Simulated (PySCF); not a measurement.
# Checking a proposed structure

A compound C₆H₉FO gives the data below (simulated from a calculation) and was assigned the structure `C[C@@]12CCC[C@]1(F)O2`.

¹³C{¹H} NMR (computed): δ 102.4 (CH), 79.4 (CH2), 79.4 (CH2), 29.9 (C), 20.2 (CH2), 7.1 (CH2).

¹H NMR (400 MHz, computed): δ 4.86 (m, 1H), 4.69 (m, 1H), 4.23 (m, 1H), 4.05 (m, 1H), 3.66 (m, 1H), 1.16 (m, 1H), 0.82 (m, 1H), 0.80 (m, 1H), 0.42 (m, 1H).

Gas phase, one computed conformer, relativity neglected. Geometry from GFN2-xTB; PBE0/pcSseg-1 with gauge-including orbitals; PySCF 2.14.

Scale: ¹H (σref 31.72) and ¹³C (σref 186.93) vs TMS (reference shieldings calculated alike).

(1) Compare with the shifts computed for the proposed structure, pairing carbons in order of shift.

(2) Which isomer fits?

## Answers

(1) Structure with atom numbers: `[CH3:1][C@@:2]12[CH2:3][CH2:4][CH2:5][C@:6]1([F:7])[O:8]2` (H(Xn): hydrogen on atom n).

```tsv
atom	computed for proposal	given list	difference
C6	104.9	102.4	+2.5
C2	63.3	79.4	-16.1
C3	33.2	79.4	-46.2
C5	31.1	29.9	+1.2
C4	22.5	20.2	+2.3
C1	17.5	7.1	+10.4
```

The rms difference is 20.4 ppm and the largest -46.2 ppm at C3 (sp3 CH2 in a ring). The carbon types in order of shift don't match either: C, C, CH2, CH2, CH2, CH3 for the proposal against CH, CH2, CH2, C, CH2, CH2 in the data. The proposal doesn't fit.

(2) `[C@@H]1(F)COCC12CC2`.

Carbon types of the structure: 1 × C, 1 × CH, 4 × CH2, which accounts for all hydrogens. δC 102.4: sp3 CH bonded to F; the inductive effect lowers its shielding. δC 79.4, 79.4: sp3 CH2 bonded to O; pulled downfield by the heteroatom. δC 29.9, 20.2, 7.1: three-membered-ring carbon; carbons of three-membered rings are unusually shielded. δH 1.16, 0.82, 0.80, 0.42: hydrogen on a three-membered-ring carbon; cyclopropane-type protons are shielded by the ring.

Other isomers checked: O[C@@H]1[C@H]2CCC[C@@]12F (rms 22.2 ppm).

The shifts were computed for this structure.

Splittings by ¹⁹F in the carbon and heteronuclear signals aren't shown, as no couplings were computed. Shifts are as computed. Against solution values, carbons near 30 ppm lie about +3 ppm off and those near 130 ppm about +5 ppm. Of 1309 compounds with measured shifts, 239 miss one by over three times the rms of a fit or turn the order of signals round; such compounds aren't used in these exercises. No couplings were computed; multiplicities are counted from neighbouring protons, with m where these are inequivalent, close in shift, in a saturated or five-membered ring or joined by F or P, and br s for small geminal =CH2 splittings.

Time and hardware: 3 timed runs behind this (PBE0/pcSseg-1 NMR shielding; inputs of 17 atoms) needed 43 to 58 s of wall time each, on one thread of Arm Neoverse N1 or Intel Xeon at 2.7 GHz (where recorded). Some hosts were shared, so the times are rough.
